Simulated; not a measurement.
C₂H₅BO₂ (`BOC1CO1`). The species carries charge 0 and has multiplicity 1.

```
atom    x (Å)    y (Å)    z (Å)
  B1  -1.6776   0.2191  -0.4561
  O2  -0.5683   0.9799  -0.3812
  C3   0.7078   0.4459  -0.2935
  C4   1.0466  -0.5886   0.6700
  O5   1.4143   0.7828   0.8509
  H6  -2.7160   0.8014  -0.5531
  H7  -1.5971  -0.9777  -0.4278
  H8   1.2490   0.5571  -1.2302
  H9   1.8687  -1.2729   0.4787
 H10   0.2724  -0.9469   1.3423
```

(1) List the harmonic frequencies (cm⁻¹, unscaled) at PBE0-D4/def2-TZVP. (Estimate.)

(2) Is this a minimum?

(3) Give the ideal-gas thermochemistry at 298.15 K and 1 bar (rigid rotor, harmonic oscillator; point group C1, symmetry number 1).

(4) Rotational constants (cm⁻¹)?

Results:

(1) The program gave: 85, 263, 358, 509, 546, 806, 917, 970, 1039, 1047, 1084, 1118, 1158, 1186, 1231, 1314, 1390, 1439, 1527, 2565, 2671, 3115, 3152, 3209.

(2) Yes, all 24 modes are real.

(3) Zero-point energy 195.6 kJ/mol; H(298) − E = 211.7 kJ/mol; entropy 302.4 J/(mol·K), of which translation 162.2, rotation 104.0, vibration 36.2; G(298) − E = 121.5 kJ/mol. Modes under 100 cm⁻¹ are hindered rotations or soft bends, so the harmonic entropy is rough.

(4) 0.4722, 0.1354, 0.1186.

Wall-clock times of runs on this molecule (10 atoms): PBE0-D4/def2-TZVP relaxation, 41 s; PBE0-D4/def2-TZVP vibrational analysis, 2.9 min. They ran on 2 threads of Arm Neoverse V2. The hosts were shared with other jobs. The program was a development build.
